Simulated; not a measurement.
`[OH][Zr]([OH])([F])[F]` + `CBCC` → `[CH3][Zr]([OH])([F])[F]` + `CBCO`  (redistribution)

Isolated molecules relaxed with PBE0-D4/def2-TZVP; ΔE leaves out vibrations. CCSD(T)/CBS adds triple-zeta CCSD(T) − MP2 to the extrapolated MP2 energy (def2 sets, frozen cores). Functionals use def2-TZVPP. B3LYP here is the variant with VWN-RPA as its local correlation; programs differ in this. def2 core potentials past Kr. For Zr outer-core shells are correlated without core-valence functions, which leaves a few kJ/mol of doubt a bond. One conformer a species, not always the lowest.

| level | ΔE (kcal/mol) | difference from CCSD(T)/CBS |
| --- | --- | --- |
| revPBE-D4 | 50.7 | -2.7 |
| B97M-V | 52.5 | -0.9 |
| B3LYP-D4 | 52.3 | -1.1 |
| BHLYP-D4 | 53.6 | 0.2 |
| ωB97X-V | 53.0 | -0.4 |
| revPBE | 49.2 | -4.2 |
| BLYP | 50.5 | -2.9 |
| B3LYP | 51.7 | -1.7 |
| BHLYP | 53.3 | -0.1 |
| RPA@PBE/def2-TZVPP | 51.7 | -1.7 |
| MP2/def2-TZVPP | 55.8 | 2.4 |
| CCSD/def2-TZVPP | 53.5 | 0.1 |
| CCSD(T)/def2-TZVPP | 53.4 | 0.0 |
| SCS-MP2/def2-QZVPP | 55.0 | 1.6 |
| HF/CBS(def2) | 54.2 | 0.8 |
| CCSD/CBS(def2) | 53.5 | 0.1 |
| CCSD(T)/CBS | 53.4 | 0 |

Largest T1 diagnostic among the species: 0.017.

At CCSD(T), def2-SVP lies +4.5 kcal/mol from the extrapolated value and def2-TZVPP −0.0 kcal/mol. From PBE to PBE0 (25 % exact exchange), in def2-TZVPP and without D4, ΔE moves by +1.3 kcal/mol. Leaving LDA and LC-ωPBE aside and taking each functional with its dispersion term where it has one, the values, not all of them listed here, spread over 3.5 kcal/mol, from PBE-D4 to PBE-QIDH. LDA lies +1.2 kcal/mol from PBE without D4.

CCSD(T)/CBS has its own doubt, a few kJ/mol and more with outer-core shells, so smaller differences from it don't rank the levels.

Wall-clock times of runs on species here (7 to 13 atoms): revPBE-D4/def2-TZVPP single point (4 runs), 1.6 to 3 s each on 2 to 4 threads; BHLYP-D4/def2-TZVPP single point (4 runs), 2.4 to 6 s each on 2 to 4 threads; B97M-V/def2-TZVPP single point (4 runs), 8 to 14 s each on 2 to 4 threads; CCSD(T)/def2-TZVPP single point (4 runs), 3.7 s to 5.4 min each on 2 to 4 threads, plus one NVIDIA H100 GPU for one of the runs. They ran on various AMD EPYC and Arm Neoverse processors (where recorded). Some hosts and some GPUs were shared, so the times are rough. The program was a development build.
